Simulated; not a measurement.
Reactions of H7NSiSn (`N[SiH2][SnH3]`).

Calculated with an electronic-structure code (gas phase, PBE0-D4/def2-TZVP geometries, no zero-point term in ΔE). CBS: MP2 limit from def2 TZ/QZ plus the TZ coupled-cluster correction, frozen cores. This one scheme is used for every species. DFT in def2-TZVPP. Elements past krypton have def2 core potentials. For Se, Sn outer-core shells are correlated without core-valence functions, which leaves a few kJ/mol of doubt a bond. Scalar relativity is left out up to krypton. Each species was taken in one conformer, which may not be the lowest.

```csv
reaction,PBE-D4 (kJ/mol),MP2/CBS(def2) (kJ/mol),CCSD(T)/CBS(def2) (kJ/mol)
`N[SiH2][SnH3]` + `[AlH2][SeH]` → `N[SiH2][AlH][SeH]` + `[SnH4]`,17,37,29
`N[SiH2][SnH3]` + `C[SiH2]O` → `C[SiH2]O[SiH2]N` + `[SnH4]`,-90,-107,-107
`N[SiH2][SnH3]` + `CCF` → `CC(F)[SiH2]N` + `[SnH4]`,46,47,45
`N[SiH2][SnH3]` + `CBF` → `C[B](F)[SnH3]` + `N[SiH3]`,38,38,36
`N[SiH2][SnH3]` + `OCF` → `FC[O][SnH3]` + `N[SiH3]`,12,-3,-2
`N[SiH2][SnH3]` + `CF` → `FC[SiH2][SnH3]` + NH₃,49,62,58
`N[SiH2][SnH3]` + NH₃ → `[NH2][SnH3]` + `N[SiH3]`,46,33,34
`N[SiH2][SnH3]` + `[CH3][SnH3]` → `[SnH3][CH2][SnH3]` + `N[SiH3]`,49,29,33
`N[SiH2][SnH3]` + `OBO` → `OB[O][SnH3]` + `N[SiH3]`,8,-10,-9
`N[SiH2][SnH3]` + H₂S → `N[SiH2]S` + `[SnH4]`,-39,-44,-41
```

Largest T1 diagnostic: 0.014, for `OB[O][SnH3]`.

Wall-clock times of runs on species here (3 to 14 atoms): PBE-D4/def2-TZVPP single point (23 runs), 0.2 to 8 s each; PBE0-D4/def2-TZVP vibrational analysis (16 runs), 2.9 s to 6.9 min each. They ran on 2 to 4 threads of various AMD EPYC, Arm Neoverse and Intel Xeon processors (where recorded). Some hosts were shared, and the program was a development build.
